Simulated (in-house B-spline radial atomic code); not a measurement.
# Th VII (Th6+): [Xe] 4f14 5d10 6s2 6p4

All numbers are computed (Dirac-Kohn-Sham BP86, spherical fractional occupations; Fermi nucleus of rms radius 5.7848 fm) with a radial B-spline atomic code at the basis-set limit, not measured.

Screening seen three ways: the hydrogenic charge with the same mean radius, Z_r = [3n² - l(l+1)]/(2<r>), the one with the same energy, Z_e = n√(-2ε), and Slater's rules. Values are occupation-weighted means over j. An effective charge above Z reflects the relativistic contraction of the inner shells.

```
shell  electrons   ε (eV)  <r> (bohr)     Z_r    Z_e  Slater
   1s          2  -109740     0.01411  106.33  89.81   89.70
   2s          2   -20381     0.05847  102.61  77.41   85.85
   2p          6   -17371     0.05409   92.44  71.46   85.85
   3s          2  -5154.7      0.1521   88.75  58.39   78.75
   3p          6  -4298.6       0.155   80.65  53.32   78.75
   3d         10  -3402.5      0.1422   73.84  47.44   68.85
   4s          2  -1342.9      0.3316   72.37  39.74   62.25
   4p          6  -1058.5      0.3543   64.92  35.28   62.25
   4d         10  -727.42      0.3708   56.64  29.25   50.85
   4f         14  -390.98      0.3706   48.57  21.44   39.45
   5s          2  -344.14      0.6975   53.76  25.15   32.35
   5p          6  -256.01      0.7797   46.81  21.69   32.35
   5d         10  -152.28       0.924   37.34  16.73   18.85
   6s          2  -104.38       1.481   36.45  16.62   12.95
   6p          4   -80.34       1.718   30.84  14.58   12.95
```

The least bound orbital is 6p3/2 at -77.17 eV, and it is also the most diffuse (<r> = 1.771 bohr).

Spin-orbit splittings of the orbital energies (j = l + 1/2 above j = l - 1/2 when positive): 2p 3434 eV, 3p 786.4 eV, 3d 161.4 eV, 4p 202.7 eV, 4d 37.5 eV, 4f 9.565 eV, 5p 46.64 eV, 5d 6.931 eV, 6p 9.509 eV.

For the 1s electron the small component carries 12.1 % of the norm, the zero-frequency Breit interaction raises the level by 473.4 eV, self-energy by 320.7 eV, and vacuum polarisation lowers it by 77.43 eV.

The density falls to 0.001 bohr⁻³ at 3.224 bohr; Σ<r²> = 38.327 bohr² gives, by the non-relativistic formula and without the paramagnetism of open shells, a Langevin diamagnetic susceptibility of -30.35×10⁻⁶ cm³/mol.

Cost: the calculation behind this took 2.7 s of wall time on one thread (processor not recorded).
